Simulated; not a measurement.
Mean bond length (Å) of eight silicon and germanium compounds: PBE-D3(BJ) beside B3LYP-D3(BJ), computed with an electronic-structure code for isolated molecules in the bases named; differences from unrounded values. The eight are the first of their class met in an unordered collection, after screening for sound electronic states; none was chosen by its value. Each level has its own optimised geometry.

```csv
molecule,basis,B3LYP-D3(BJ),PBE-D3(BJ),difference
"CH₉FN₂Si₂, SMILES N[SiH2]N[SiH2]CF",def2-SVP,1.410,1.420,0.010
"CH₇ClN₂Si₂, SMILES N[Si@]1(Cl)NC[SiH2]1",def2-SVP,1.503,1.512,0.008
"CH₅ClF₂Si₂, SMILES [Si@@](Cl)(F)([SiH3])CF",def2-SVP,1.601,1.610,0.009
"H₇NO₂Si₂, SMILES [Si@H](N)(O[SiH3])O",def2-SVP,1.423,1.435,0.012
"C2H9FOSi2, SMILES O[C@H]([SiH3])C[SiH2]F",def2-SVP,1.438,1.448,0.010
"CH9ClOSi3, SMILES CO[Si@H]([SiH3])[SiH2]Cl",def2-SVP,1.584,1.594,0.010
"Cl2H5NSi2, SMILES N[SiH2][SiH](Cl)Cl",def2-SVP,1.642,1.651,0.010
"CH5Ge2N, SMILES [GeH2]1[N]=[CH][GeH2]1",def2-SVP,1.666,1.674,0.008
```

PBE-D3(BJ) lies below B3LYP-D3(BJ) in 0 and above it in 8 of the eight; the mean signed difference is 0.010 and the largest 0.012 Å.
